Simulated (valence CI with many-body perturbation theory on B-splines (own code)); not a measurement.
## Hyperfine factors and g values of Hs²⁵⁺

Computed by valence CI with perturbative core correlation (CI+MBPT): five valence electrons over a frozen Dirac-Fock core [Xe] 4f14 5d10, radial functions for each j: 7 s, 7 p, 7 d, 7 f, 4 g, 2 h, with the one-electron correlation potential Σ1, the two-electron term Σ2, the three-electron term Σ3, Breit, model QED; selected CI, second order for the rest, scaled by the run's own slope (own B-spline code, finite nucleus).

No measured levels were compared; by estimate terms of the open shell hold to a few per cent of their energy, and close levels can change places; configurations with another count of f electrons can be misplaced by thousands of cm⁻¹. Core correlation moves these levels by up to 14000 cm⁻¹, and in measured spectra 5 to 20 % of such shifts remained as error; rates that hang on mixing are uncertain with them. Among the levels kept, up to 360 cm⁻¹ of a level comes from second order outside the variational space, and about a tenth of that is noise between levels of different J, which matters for small intervals. The start configuration was taken from a lighter ion of the sequence.

A/g_I is the dipole constant over the nuclear g factor μ/I (μ in nuclear magnetons, uniformly magnetised nucleus), B/Q the quadrupole constant per barn. Both hold the static response of the core; the bare values leave it out. Large factors of s and p1/2 electrons are usually good to 5 to 10 %; those of open d and f shells near neutrality can be off by tens of per cent, and small factors of p3/2, d and f electrons come from cancelling terms and can be off by a factor of two or in sign, in half-filled shells by more. B is blank for J = 1/2, where it vanishes, and for nearly pure S terms. Energies count from the lowest level.

Levels are named by their leading jj configuration (3d3/2^4 stands for four electrons in 3d with j = 3/2), which in mixed levels can hold well under half, so a name can repeat and another be missing. Letters in brackets count levels of one name in rising energy.

```
                          Level  E (eV)       g  A/g_I (MHz)  A/g_I bare  B/Q (MHz/b)  B/Q bare
           (5f5/2^3 6s^2) J=9/2   0.000   0.803         3590        3730          867       735
           (5f5/2^3 6s^2) J=3/2   2.874   0.782         3380        3430         -439      -385
             (5f5/2^4 6s) J=7/2   4.630   0.565      -142000     -136000        -3580     -2670
           (5f5/2^3 6s^2) J=5/2   4.703   0.786         3700        3690          662       537
(5f5/2^2 5f7/2 6s^2) J=11/2 [a]   5.446   0.977         2920        3350         2160      1530
             (5f5/2^4 6s) J=9/2   6.158   0.914       111000      106000        -3920     -2970
 (5f5/2^2 5f7/2 6s^2) J=9/2 [a]   7.155   1.004         2880        3530        -2050     -1620
             (5f5/2^4 6s) J=3/2   7.562   0.580      -240000     -228000         2880      2240
    (5f5/2^2 5f7/2 6s^2) J=13/2   8.030   1.023         2780        3450         6050      4370
 (5f5/2^2 5f7/2 6s^2) J=5/2 [a]   8.068   0.985         2860        3190        -4070     -3130
             (5f5/2^4 6s) J=5/2   8.082   1.173       241000      230000         3620      2800
 (5f5/2^2 5f7/2 6s^2) J=3/2 [a]   8.111   1.315         1630        2850        -1980     -1650
 (5f5/2^2 5f7/2 6s^2) J=7/2 [a]   8.368   0.999         2900        3510        -4590     -3500
 (5f5/2^2 5f7/2 6s^2) J=7/2 [b]   9.463   1.069         2560        3030         2320      1590
    (5f5/2^2 5f7/2 6s^2) J=15/2   9.567   1.044         2700        3500        10600      7630
  (5f5/2^3 5f7/2 6s) J=11/2 [a]   9.807   1.040        71800       68700        -2310     -1860
   (5f5/2^3 5f7/2 6s) J=9/2 [a]  10.302   0.942       -21500      -19900        -3170     -2440
 (5f5/2^2 5f7/2 6s^2) J=5/2 [b]  10.496   1.118         2510        3420         4120      3170
     (5f5/2^2 5f7/2 6s^2) J=1/2  10.504   0.251         5880        6490                       
 (5f5/2^2 5f7/2 6s^2) J=3/2 [b]  10.518   1.062         2750        3620         1310      1130
(5f5/2^2 5f7/2 6s^2) J=11/2 [b]  10.685   1.052         2620        3260         4180      2810
       (5f5/2^3 5f7/2 6s) J=1/2  10.869  -0.429      -432000     -413000                       
   (5f5/2^3 5f7/2 6s) J=7/2 [a]  11.286   0.963       -55800      -52000        -4300     -3220
 (5f5/2^2 5f7/2 6s^2) J=9/2 [b]  11.446   1.105         2450        3190         4170      2880
   (5f5/2^3 5f7/2 6s) J=3/2 [a]  11.532   0.732         3180        2630        -2840     -2030
  (5f5/2^3 5f7/2 6s) J=13/2 [a]  11.605   1.066        44400       43100          424      60.8
   (5f5/2^3 5f7/2 6s) J=5/2 [a]  11.891   0.903       -28200      -26200        -3420     -2430
    (5f5/2 5f7/2^2 6s^2) J=13/2  12.421   1.031         2730        3070         5360      3970
  (5f5/2^3 5f7/2 6s) J=15/2 [a]  12.446   1.069        43400       42200         3530      2260
   (5f5/2^3 5f7/2 6s) J=9/2 [b]  12.455   1.009        83400       79700        -4220     -3120
   (5f5/2^3 5f7/2 6s) J=7/2 [b]  12.464   1.279       155000      148000         5150      3720
             (5f5/2^4 6s) J=1/2  12.566   2.644      1170000     1120000                       
   (5f5/2^3 5f7/2 6s) J=5/2 [b]  12.720   1.516       164000      158000        -63.4      -355
  (5f5/2^3 5f7/2 6s) J=11/2 [b]  12.858   0.900       -50900      -48000         -298      -310
      (5f5/2^3 5f7/2 6s) J=17/2  13.248   1.104        79200       76300         5110      3340
  (5f5/2^3 5f7/2 6s) J=13/2 [b]  13.642   0.928       -35700      -33400         2190      1510
   (5f5/2^3 5f7/2 6s) J=7/2 [c]  13.797   0.964        89500       85400        -4320     -3090
     (5f5/2 5f7/2^2 6s^2) J=9/2  13.844   1.074         2600        3300        -3050     -2230
   (5f5/2^3 5f7/2 6s) J=3/2 [b]  13.941   0.588       119000      112000         1800      1310
  (5f5/2^3 5f7/2 6s) J=15/2 [b]  13.966   0.952       -32000      -29700         5600      3910
```

Cost: the calculation behind this took 25 min of wall time on one thread of Intel Xeon at 2.3 GHz. The host was shared with other jobs.
